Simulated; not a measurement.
What each rung costs, and what it gives

Saddle point of C2H8OSi, closed shell (C₂H₈OSi (CO[SiH2]C) → CH₄Si ([CH2][SiH2]) + CH₄O ([CH3][OH]) (still joined by a long Si–O bond); bonds formed: O2–H5; bonds broken: C4–H5; bonds weakened to dative contacts: Si1–O2), PBE0-D4/def2-TZVP structure:

Si1  (-0.328, 1.172, 0.353)
O2  (-0.498, -0.719, 0.184)
C3  (0.457, -1.667, 0.673)
C4  (-0.254, 1.372, -1.381)
H5  (-0.383, -0.439, -0.822)
H6  (-1.542, 1.444, 1.160)
H7  (0.896, 1.202, 1.200)
H8  (0.356, -1.717, 1.755)
H9  (1.474, -1.362, 0.413)
H10  (0.235, -2.643, 0.241)
H11  (-1.113, 1.751, -1.926)
H12  (0.698, 1.605, -1.850)
(Å)

Barriers are electronic and count from the start structure reached by relaxing down the imaginary mode.

Basis: as named in each row; cores frozen in the correlated methods. B3LYP uses VWN-RPA correlation. Extrapolation: Hartree–Fock as exp(−7.88 √X), correlation as X^−2.97.

Times are rough, for one single point on 4 threads of a shared host (Arm Neoverse V2).

The estimate by CCSD(T) at an estimated basis limit (MP2 extrapolated from triple and quadruple zeta, plus CCSD(T) − MP2 in triple zeta) is 300.3 kJ/mol.

| method | basis | time (s) | barrier (kJ/mol) | method less estimate |
| --- | --- | --- | --- | --- |
| HF | STO-3G | under 1 | 477.2 | 176.9 |
| PBE-D4 | STO-3G | under 1 | 323.2 | 23.0 |
| SPW92 | def2-SVP | under 1 | 251.1 | -49.2 |
| B3LYP-D4 | 6-31G | under 1 | 268.3 | -32.0 |
| PBE-D4 | def2-SVP | under 1 | 265.8 | -34.5 |
| PBE0-D4 | def2-SVP | under 1 | 286.9 | -13.4 |
| SPW92 | def2-TZVPP | under 1 | 256.8 | -43.4 |
| PBE-D4 | def2-TZVPP | 1 | 271.2 | -29.0 |
| BLYP-D4 | def2-TZVPP | 1 | 280.2 | -20.0 |
| BHLYP-D4 | def2-TZVPP | 2 | 320.6 | 20.4 |
| B3LYP-D4 | def2-TZVPP | 2 | 296.9 | -3.4 |
| PBE0-D4 | def2-TZVPP | 2 | 292.5 | -7.8 |
| CAM-B3LYP-D4 | def2-TZVPP | 2 | 305.2 | 5.0 |
| r2SCAN0-D4 | def2-TZVPP | 3 | 304.4 | 4.1 |
| r2SCAN-D4 | def2-TZVPP | 3 | 292.1 | -8.2 |
| CCSD(T) | def2-SVP | 3 | 304.2 | 3.9 |
| wB97M-V | def2-SVP | 3 | 290.5 | -9.8 |
| B2PLYP | def2-TZVPP | 4 | 300.3 | 0.0 |
| PBE-QIDH | def2-TZVPP | 4 | 305.2 | 4.9 |
| RPA on PBE | def2-TZVPP | 4 | 298.4 | -1.8 |
| wB97X-V | def2-TZVPP | 5 | 308.0 | 7.8 |
| wB97M-V | def2-TZVPP | 6 | 297.0 | -3.2 |
| B97M-V | def2-TZVPP | 6 | 301.3 | 1.0 |
| MP2 | def2-QZVPP | 18 | 298.4 | -1.9 |
| CCSD(T) | def2-TZVPP | 81 | 300.9 | 0.6 |

All methods are single points on the PBE0-D4 structures.

T1 diagnostic: at most 0.014.

Labels in which every atom is bracketed show which atoms are joined, not bond orders.
